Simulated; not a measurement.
Results of a calculation; reference values are marked as such.
Neutral helium, configuration [He]. Code: a radial shooting solver on a logarithmic mesh with Libxc functionals. Model: scalar-relativistic Kohn-Sham, PBE, spin-polarised, spherical densities, finite nucleus; Gaussian nuclear charge, rms radius 1.6755 fm.

Normalised radial functions P(r) = r R(r), r in bohr:

```
   r/bohr * 1s (the largest magnitude, 0.921, reaches the edge; | marks zero)
  0.06038 |              *
  0.07676 |                  *
  0.09758 |                      *
    0.124 |                           *
   0.1577 |                                *
   0.2005 |                                      *
   0.2548 |                                           *
   0.3214 |                                                *
   0.4086 |                                                    *
   0.5194 |                                                      *
   0.6603 |                                                     *
   0.8394 |                                                  *
    1.067 |                                            *
    1.356 |                                   *
    1.724 |                         *
    2.192 |                *
    2.787 |         *
    3.543 |   *
```

1s: eigenvalue -15.764 eV, 0 radial nodes, <r> = 0.946 bohr, 90 % of the charge inside 1.74 bohr.

Timing: the run behind this took 0.05 s on one thread (processor not recorded).
